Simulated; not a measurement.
Consider the silylene loss: `CN([SiH3])B[SiH3]` → `BN(C)[SiH3]` + `[SiH2]`.

Computed with an electronic-structure code on PBE0-D4/def2-TZVP structures; ΔE is electronic, products minus reactants. CCSD(T)/CBS adds triple-zeta CCSD(T) − MP2 to the extrapolated MP2 energy (def2 sets, frozen cores). This one scheme is used for every species. Functionals use def2-TZVPP. One conformer a species, not always the lowest.

Task: Is it downhill or uphill in electronic energy at CCSD(T)/CBS, and by how much? (Estimate.)

Result: Computed: Uphill: ΔE = +2.23 eV.

Task: What do these levels give: B2PLYP, PBE0, HF/def2-TZVPP, CCSD/def2-TZVPP, HF/def2-QZVPP, SCS-MP2/def2-QZVPP? (Estimate.)

Result: The calculation gave: B2PLYP 2.14, PBE0 2.33, HF/def2-TZVPP 1.89, CCSD/def2-TZVPP 2.10, HF/def2-QZVPP 1.89, SCS-MP2/def2-QZVPP 2.22 eV.

Largest T1 diagnostic among the species: 0.014.

From PBE to PBE0 (25 % exact exchange), in def2-TZVPP and without D4, ΔE moves by +0.06 eV. The D4 term adds +0.17 eV with B3LYP and +0.09 eV with PBE0; it sums over pairs of atoms, weighted by their polarisabilities, and B3LYP, whose exchange is more repulsive, gets the larger term.

B3LYP here is the variant with VWN-RPA as its local correlation; programs differ in this.

Wall-clock times of runs on species here (3 to 15 atoms): PBE0-D4/def2-TZVPP single point (3 runs), 0.25 to 4.9 s each; CCSD(T)/def2-TZVPP single point (3 runs), 0.35 s to 11 min each. They ran on 2 to 4 threads of AMD EPYC 9R45 (where recorded). Some hosts were shared, so the times are rough. The program was a development build.
